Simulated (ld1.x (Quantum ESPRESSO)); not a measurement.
**PW91 PAW dataset for mercury, fully relativistic all-electron reference.**

```json
{"Element": "mercury (Hg)", "Generator": "ld1.x (Quantum ESPRESSO) 7.5", "Type": "PAW", "Functional": "PW91", "Relativity": "fully relativistic", "Frozen core": "[Xe]", "Valence charge": "26", "Reference configuration": "4f14 5d10 6s1.5 6p0.5", "Partial waves": "6s (bound): rcut 1.90, rcutus 2.30 bohr; 6s channel at 0.2 Ry: rcut 1.90, rcutus 2.30 bohr; 6p (bound): rcut 2.20, rcutus 2.50 bohr; 6p channel at 0.2 Ry: rcut 2.20, rcutus 2.50 bohr; 5d (bound): rcut 1.45, rcutus 1.65 bohr; 5d channel at -0.4 Ry: rcut 1.45, rcutus 1.65 bohr; 4f (bound): rcut 0.55, rcutus 0.65 bohr; 4f channel at -6.8 Ry: rcut 0.55, rcutus 0.65 bohr", "Local potential": "all-electron potential smoothed inside 1.50 bohr (lloc = -2)", "Core correction": "Bessel-smoothed model core, default radius (core density twice the valence density)", "Augmentation charge": "PSQ, inside the norm-conserving radii"}
```

Open shells are filled in proportion to 2j + 1 (rel_dist='average').

All-electron outer shells of the reference configuration (PW91, scalar-relativistic, ld1.x):

```csv
shell,level (eV),outermost node (bohr),outermost maximum (bohr)
5s,-119.49,0.47,0.82
4f,-97.19,–,0.37
5p,-67.80,0.50,0.93
5d,-11.08,0.55,1.17
6s,-7.75,1.08,2.18
6p,-1.65,1.27,3.22
```

Does this generation succeed?

No. ld1.x (Quantum ESPRESSO) 7.5 stopped with "compute_chi: chi too large beyond r_c": the function χ = (ε − T − V_loc)φ does not vanish beyond the cutoff radius.

Cost: the calculation behind this lasted 0.15 s of wall time on one thread (processor not recorded).
